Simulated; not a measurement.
The numbers below are computed, except where a source is named.
Pm, 61 electrons, occupied as [Kr] 4d10 4f5 5s1 5p6 6s2 5f1 (not the ground configuration).

Code: a radial shooting solver on a logarithmic mesh with Libxc functionals. Model: scalar-relativistic Kohn-Sham, PBE, spin-unpolarised, spherical densities, finite nucleus; Fermi nuclear charge, rms radius 4.962 fm.

Energy parts (hartree):
| part | energy |
|---|---|
| total | -10018.2744 |
| kinetic | 10684.1935 |
| electron-nucleus | -24337.8793 |
| Hartree | 3863.6371 |
| exchange-correlation | -228.2257 |

Orbitals (lengths in bohr, moments of r in powers of bohr; r(90%) holds 90 % of the orbital's charge):
orbital  occ.  eigenvalue (hartree)      <r>      <r^2>  r(90%)
1s          2             -1654.760  0.02318  0.0007317  0.0419
2s          2             -269.3617  0.09896    0.01156   0.153
2p          6             -240.6044  0.08710   0.009261   0.142
3s          2             -59.01786   0.2605    0.07753   0.382
3p          6             -49.98603   0.2588    0.07759   0.387
3d         10             -37.60437   0.2362    0.06565   0.368
4s          2             -12.02603   0.5931     0.3969   0.852
4p          6              -9.06338   0.6280     0.4484   0.913
4d         10              -4.87730   0.6884     0.5498    1.03
5s          1              -1.87735    1.422      2.269    2.04
5p          6              -1.15107    1.647      3.072    2.40
4f          5              -0.43169   0.9946      1.309    1.72
5d          0              -0.29966    2.525      7.486    3.91
6s          2              -0.29284    3.704      15.37    5.33
6p          0              -0.16306    4.655      24.44    6.77
7s          0              -0.06191    9.758      107.2    14.2
5f          1              -0.01546    16.39      296.4    23.1

The highest occupied level is 5f at -0.421 eV. The configuration is held as typed, so some empty levels lie below it. Summed over all electrons, <r^2> = 364.7 bohr^2, which gives a Langevin (diamagnetic) susceptibility term of -289 x 10^-6 cm^3/mol. The density falls to 0.001 e/bohr^3 at r = 4.98 bohr.

Run time: the calculation behind this took 0.25 s of wall time on one thread (processor not recorded).
